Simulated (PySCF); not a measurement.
C9H6CrO3, neutral, multiplicity 1.

```xyz
19

Cr     0.0000     0.0000     0.1089
C      1.2305    -0.7104    -1.6226
C      0.0000    -1.4089    -1.6045
C     -1.2305    -0.7104    -1.6226
C     -1.2201     0.7044    -1.6045
C      0.0000     1.4208    -1.6226
C      1.2201     0.7044    -1.6045
H      2.1737    -1.2550    -1.5882
H      0.0000    -2.4990    -1.5588
H     -2.1737    -1.2550    -1.5882
H     -2.1642     1.2495    -1.5588
H      0.0000     2.5099    -1.5882
H      2.1642     1.2495    -1.5588
O      2.1352     1.2328     1.8199
C      1.3030     0.7523     1.1799
O      0.0000    -2.4655     1.8199
C      0.0000    -1.5046     1.1799
O     -2.1352     1.2328     1.8199
C     -1.3030     0.7523     1.1799
```

Geometry: B3LYP-D3(BJ)/def2-SVP. The spin state was assumed, not searched. The isomer is the one that the SMILES or the coordinates give; other isomers of the formula were not compared.

These are PBE0/pcSseg-1 (PySCF) values and carry that method's errors. Non-relativistic, no solvent.

Question: Give the absolute GIAO shielding of each atom: isotropic value and principal components (ppm). (Estimate from the structure and the level; the computed values follow.)

Answer: 
| atom | σ(iso) | σ11 | σ22 | σ33 | span |
|---|---|---|---|---|---|
| Cr1 | -1432.9 | -1981.7 | -1981.6 | -335.3 | 1646.4 |
| C2 | 94.2 | 16.9 | 80.4 | 185.4 | 168.5 |
| C3 | 80.0 | -3.7 | 64.6 | 179.0 | 182.6 |
| C4 | 94.2 | 16.9 | 80.4 | 185.4 | 168.5 |
| C5 | 80.0 | -3.7 | 64.6 | 179.0 | 182.6 |
| C6 | 94.2 | 16.9 | 80.4 | 185.4 | 168.5 |
| C7 | 80.0 | -3.7 | 64.6 | 179.0 | 182.6 |
| H8 | 26.4 | 21.7 | 24.4 | 33.2 | 11.5 |
| H9 | 25.9 | 21.9 | 24.2 | 31.6 | 9.7 |
| H10 | 26.4 | 21.7 | 24.4 | 33.2 | 11.5 |
| H11 | 25.9 | 21.9 | 24.2 | 31.6 | 9.7 |
| H12 | 26.4 | 21.7 | 24.4 | 33.2 | 11.5 |
| H13 | 25.9 | 21.9 | 24.2 | 31.6 | 9.7 |
| O14 | -109.0 | -396.9 | -330.6 | 400.6 | 797.5 |
| C15 | -66.1 | -242.6 | -222.9 | 267.2 | 509.9 |
| O16 | -109.0 | -396.9 | -330.6 | 400.6 | 797.5 |
| C17 | -66.1 | -242.6 | -222.9 | 267.2 | 509.9 |
| O18 | -109.0 | -396.9 | -330.6 | 400.6 | 797.5 |
| C19 | -66.1 | -242.6 | -222.9 | 267.2 | 509.9 |
